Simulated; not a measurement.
Reactions of `N[SiH2][SiH2][SeH]`.

Program: an electronic-structure code. Geometries: PBE0-D4/def2-TZVP. ΔE: electronic, gas phase. CCSD(T)/CBS is the MP2 limit (def2-TZVPP, def2-QZVPP) plus CCSD(T) − MP2 in def2-TZVPP, frozen cores. This one scheme is used for every species. DFT in def2-TZVPP. For Se outer-core shells are correlated without core-valence functions, which leaves a few kJ/mol of doubt a bond. Scalar relativity is left out up to krypton. Each species was taken in one conformer, which may not be the lowest.

| reaction | B2PLYP (eV) | ωB97M-V (eV) | PBE-D4 (eV) |
| --- | --- | --- | --- |
| `N[SiH2][SiH2][SeH]` + propene → `C=C(C)[SeH]` + `N[SiH2][SiH3]` | 1.02 | 1.06 | 1.02 |
| `N[SiH2][SiH2][SeH]` + `[SiH3]CS` → `SC[SiH2][SeH]` + `N[SiH2][SiH3]` | 0.05 | 0.06 | 0.06 |
| `N[SiH2][SiH2][SeH]` + `N[SiH](F)S` → `N[SiH2]S[SiH](N)F` + `[SiH3][SeH]` | -0.75 | -0.81 | -0.67 |
| `N[SiH2][SiH2][SeH]` + PH₃ → `P[SiH2][SeH]` + `N[SiH3]` | -0.22 | -0.21 | -0.13 |
| `N[SiH2][SiH2][SeH]` + `CC(C)=N` → `CC(=N)C[SeH]` + `N[SiH2][SiH3]` | 1.15 | 1.18 | 1.17 |
| `N[SiH2][SiH2][SeH]` + CH₃NH₂ → `CN[SiH2]N` + `[SiH3][SeH]` | -0.69 | -0.68 | -0.43 |
| `N[SiH2][SiH2][SeH]` + CH₃OH → `CO[SiH2][SeH]` + `N[SiH3]` | -1.01 | -0.97 | -0.69 |
| `N[SiH2][SiH2][SeH]` + `[AlH2][SH]` → `N[SiH2][S][AlH2]` + `[SiH3][SeH]` | -0.76 | -0.78 | -0.63 |
| `N[SiH2][SiH2][SeH]` + H₂S → `S[SiH2][SeH]` + `N[SiH3]` | -0.61 | -0.60 | -0.46 |
| `N[SiH2][SiH2][SeH]` + `C[SiH2]N` → `C[SiH](N)[SeH]` + `N[SiH2][SiH3]` | -0.09 | -0.09 | -0.08 |

(1) Give the CCSD(T)/CBS values in the same order. (Estimate.)

Largest T1 diagnostic: 0.013, for PH₃.

Answers

(1) Computed: 1.06, 0.06, -0.76, -0.20, 1.18, -0.63, -0.92, -0.75, -0.57, -0.08 eV.

Wall-clock times of runs on species here (3 to 13 atoms): PBE-D4/def2-TZVPP single point (24 runs), 0.2 to 7 s each on 2 to 4 threads, plus one NVIDIA H100 GPU for one of the runs; PBE0-D4/def2-TZVP vibrational analysis (19 runs), 2.9 s to 4.8 min each on 2 to 4 threads. They ran on various AMD EPYC, Arm Neoverse and Intel Xeon processors (where recorded). Some hosts and some GPUs were shared, so the times are rough. The program was a development build.
